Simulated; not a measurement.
Removal energies from the berkelium ion Bk5+, [Rn] 5f6, by Delta-SCF beside the eigenvalue of the level emptied. Method: scalar-relativistic Kohn-Sham, PBE, spin-polarised, spherical densities, finite nucleus; Fermi nuclear charge, rms radius of each element as measured or else 0.836 A^(1/3) + 0.57 fm; computed with a radial shooting solver on a logarithmic mesh with Libxc functionals. Open shells are filled with parallel spins first.

\begin{tabular}{lrrr}
removed from & final configuration & Delta-SCF (eV) & -eigenvalue (eV) \\ \hline
5f & [Rn] 5f5 & 75.275 & 66.300 \\
6p & [Hg] 5f6 6p5 & 84.233 & 77.618 \\
6s & [Xe] 4f14 5d10 5f6 6s1 6p6 & 118.93 & 111.33 \\
5d & [Xe] 4f14 5d9 5f6 6s2 6p6 & 193.98 & 183.74 \\
\end{tabular}

Timing: 5 timed runs behind this took 0.33 to 0.34 s of wall time each (median 0.34 s), on one thread (processor not recorded).
